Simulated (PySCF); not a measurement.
**A PySCF run on AtF⁺**

State: ²Π (doublet), unpaired electrons π ↑.

An equivalent input (the run itself took its basis sets from the Basis Set Exchange, started from a PBE0 density and held the occupation σ 7α 7β, πx 4α 4β, πy 4α 3β, δx 1α 1β, δy 1α 1β):

```python
from pyscf import gto, scf, cc
mol = gto.M(atom='At 0 0 0; F 0 0 1.985', basis={'At': 'def2-SVP', 'F': 'def2-SVP'}, ecp={'At': 'def2-SVP'},
            charge=1, spin=1, verbose=4, symmetry='C2v')
mf = scf.UHF(mol)
mf.irrep_nelec = {'A1': (8, 8), 'A2': (1, 1), 'B1': (4, 4), 'B2': (4, 3)}
mf.conv_tol = 1e-9
mf.max_cycle = 60
mf.diis_space = 10
mf.kernel()
mycc = cc.CCSD(mf, frozen=[[0, 1, 2, 3, 4, 36, 37, 38, 39], [0, 1, 2, 3, 4, 36, 37, 38, 39]])
mycc.run(conv_tol=1e-7, conv_tol_normt=1e-5, max_cycle=80, diis_space=8)
et = mycc.ccsd_t()
```

The SCF ended at -360.29682180 hartree. The coupled-cluster part of the log:

```
******** <class 'pyscf.cc.uccsd.UCCSD'> ********
CC2 = 0
CCSD nocc = (12, 11), nmo = (31, 31)
frozen orbitals [[0, 1, 2, 3, 4, 36, 37, 38, 39], [0, 1, 2, 3, 4, 36, 37, 38, 39]]
max_cycle = 80
direct = 0
conv_tol = 1e-07
conv_tol_normt = 1e-05
diis_space = 8
diis_start_cycle = 0
diis_start_energy_diff = 1e+09
Init t2, MP2 energy = -0.282893188602287
Init E_corr(UCCSD) = -0.282893188608881
cycle = 1  E_corr(UCCSD) = -0.279669789985419  dE = 0.00322339862  norm(t1,t2) = 0.100447
cycle = 2  E_corr(UCCSD) = -0.290729498723048  dE = -0.0110597087  norm(t1,t2) = 0.0398412
cycle = 3  E_corr(UCCSD) = -0.29004092684885  dE = 0.000688571874  norm(t1,t2) = 0.0344195
cycle = 4  E_corr(UCCSD) = -0.29241725835213  dE = -0.0023763315  norm(t1,t2) = 0.0162593
cycle = 5  E_corr(UCCSD) = -0.292660852746358  dE = -0.000243594394  norm(t1,t2) = 0.00678441
cycle = 6  E_corr(UCCSD) = -0.292434062915329  dE = 0.000226789831  norm(t1,t2) = 0.00329087
cycle = 7  E_corr(UCCSD) = -0.292455852497126  dE = -2.17895818e-05  norm(t1,t2) = 0.00125358
cycle = 8  E_corr(UCCSD) = -0.292504264461034  dE = -4.84119639e-05  norm(t1,t2) = 0.000444436
cycle = 9  E_corr(UCCSD) = -0.29250358760579  dE = 6.76855244e-07  norm(t1,t2) = 0.000233951
cycle = 10  E_corr(UCCSD) = -0.292497510700813  dE = 6.07690498e-06  norm(t1,t2) = 0.000111845
cycle = 11  E_corr(UCCSD) = -0.292499058796727  dE = -1.54809591e-06  norm(t1,t2) = 5.23184e-05
cycle = 12  E_corr(UCCSD) = -0.292499154185105  dE = -9.53883779e-08  norm(t1,t2) = 1.89142e-05
cycle = 13  E_corr(UCCSD) = -0.292498715410445  dE = 4.38774661e-07  norm(t1,t2) = 5.6031e-06
cycle = 14  E_corr(UCCSD) = -0.292498786854051  dE = -7.14436062e-08  norm(t1,t2) = 2.0657e-06
UCCSD converged
E(UCCSD) = -360.5893205867674  E_corr = -0.2924987868540508
UCCSD(T) correction = -0.00733514316623069
```

T1 diagnostic 0.021, D1 0.112, 23 electrons correlated, 4 of the virtual orbitals (those above 20 hartree) left out.

A point of this curve took 3.2 CPU seconds beside 0.086 for the integrals, on Arm Neoverse V1 (shared host).

Correlated steps freeze 5 core orbitals. These are scalar-relativistic numbers at best; spin–orbit coupling would shift them, the dissociation energy most. The state is the lowest determinant that a PBE0 search found; another state may lie lower at other levels.
